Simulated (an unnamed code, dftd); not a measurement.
Species: CCl, charge 0, doublet. CCl (SMILES [C]Cl, doublet).
B3LYP-D3(BJ)/def2-TZVP minimum from the unnamed code:
```xyz
2

C      0.0000     0.0000    -1.2243
Cl     0.0000     0.0000     0.4321
```
Charge 0, spin multiplicity 2.

Property: enthalpy of formation at 298 K (by atomisation, with harmonic B3LYP-D3(BJ) thermal terms and the atoms' measured values of the G2/97 table; no spin-orbit terms), in kcal/mol. UHF or UKS for unpaired electrons; spin-orbit terms are left out. Correlated methods leave the cores frozen. Rows without X2C or -DK are non-relativistic. CBS(X,Y): correlation extrapolated as X^-3, Hartree-Fock from the larger set (Q,5: extrapolated as (X+1)exp(-9√X)). A bracket is a step between two methods taken in the basis named. Functionals run without relativity, which enters their misses. Double hybrids freeze cores in their MP2 part. 'core' is core correlation in cc-pwCVTZ (1s frozen past Ne), 'X2C' scalar relativity in cc-pVTZ-DK, both at CCSD(T).

```json
[
 {"level": "HF/cc-pV(D+d)Z", "program": "unnamed code", "enthalpy of formation at 298 K (kcal/mol)": "151.1", "difference against the last row": "48.7"},
 {"level": "B2GP-PLYP-D4/def2-TZVPD", "program": "unnamed code + dftd4", "enthalpy of formation at 298 K (kcal/mol)": "105.7", "difference against the last row": "3.3"},
 {"level": "MP2/cc-pV(T+d)Z", "program": "unnamed code", "enthalpy of formation at 298 K (kcal/mol)": "106.2", "difference against the last row": "3.8"},
 {"level": "CCSD/CBS(cc-pV(Q+d)Z,cc-pV(5+d)Z)", "program": "unnamed code", "enthalpy of formation at 298 K (kcal/mol)": "109.0", "difference against the last row": "6.6"},
 {"level": "CCSDT(Q)/cc-pV(T+d)Z", "program": "unnamed code", "enthalpy of formation at 298 K (kcal/mol)": "108.4", "difference against the last row": "6.0"},
 {"level": "CCSD(T)/CBS(cc-pV(Q+d)Z,cc-pV(5+d)Z) + [CCSDT(Q) - CCSD(T)]/cc-pV(Q+d)Z + core + X2C", "program": "unnamed code", "enthalpy of formation at 298 K (kcal/mol)": "102.4", "difference against the last row": "0.0"},
 {"level": "CCSD(T)/CBS(cc-pV(Q+d)Z,cc-pV(5+d)Z) + [CCSDT(Q) - CCSD(T)]/cc-pV(Q+d)Z + [CCSDTQ - CCSDT(Q)]/cc-pV(D+d)Z + core + X2C", "program": "unnamed code", "enthalpy of formation at 298 K (kcal/mol)": "102.4", "difference against the last row": "0.0"}
]
```
